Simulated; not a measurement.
`FC(F)O[SiH3]` + H₂ → `FCO[SiH3]` + H–F at 400 K and 1 bar (hydrogenolysis of a C–F bond).

Calculated with an electronic-structure code (gas phase, PBE0-D4/def2-TZVP geometries, no zero-point term in ΔE). CBS: MP2 limit from def2 TZ/QZ plus the TZ coupled-cluster correction, frozen cores. This one scheme is used for every species. Each species was taken in one conformer, which may not be the lowest.

```tsv
species	CCSD(T)/CBS energy (Eh)	H − E (kJ/mol)	S (J/(mol·K))
`FC(F)O[SiH3]`	-604.32648	167.9	363.7
H₂	-1.17544	38.0	139.0
`FCO[SiH3]`	-505.12324	185.5	342.5
H–F	-100.39570	36.5	182.2
```

H − E and S are ideal-gas, rigid-rotor, harmonic terms from PBE0-D4/def2-TZVP, for one conformer and one mirror image of each species. For small species the MP2-based limit differs from directly extrapolated CCSD(T) by up to some mEh (0.8 for H₂); such offsets cancel only in part. 1 Eh = 2625.50 kJ/mol, R = 8.31446 J/(mol·K).

Q: By hand: ΔE, ΔH, ΔS and ΔG.

A: ΔE = (-505.12324) + (-100.39570) − (-604.32648) − (-1.17544) = -0.01702 Eh = -44.7 kJ/mol. Δ(H − E) = 185.5 + 36.5 − 167.9 − 38.0 = 16.1, so ΔH = -28.6 kJ/mol. ΔS = 342.5 + 182.2 − 363.7 − 139.0 = 22.0 J/(mol·K). ΔG = -28.6 − 400 × (22.0)/1000 = -37.4 kJ/mol.

Q: By hand: the equilibrium constant, and the temperature at which ΔG would vanish if ΔH and ΔS stayed fixed.

A: log₁₀ K = −ΔG/(RT ln 10) = 4.9. ΔH and −TΔS have one sign here, so there is no such temperature.

ΔH outweighs TΔS. A doubt of 5 kJ/mol in ΔE shifts log₁₀ K by 0.7 here. Other conformers and mirror images would add mixing entropy, several J/(mol·K) or more a flexible species. Modes under 60 cm⁻¹, often nearly free rotors, make the harmonic entropy too high. These are equilibria of isolated gas molecules and say nothing of rates. Largest T1 diagnostic: 0.012 (customary marks: 0.02 for closed shells, 0.045 for open ones).

Wall times of runs on species here (2 to 9 atoms): PBE0-D4/def2-TZVP relaxation (4 runs), 0.15 to 72 s each; PBE0-D4/def2-TZVP vibrational analysis (4 runs), 0.15 s to 3.5 min each. They ran on 2 to 4 threads of Arm Neoverse V1 or Intel Xeon at 2.5 GHz (where recorded). Some hosts were shared, so the times are rough. The program was a development build.
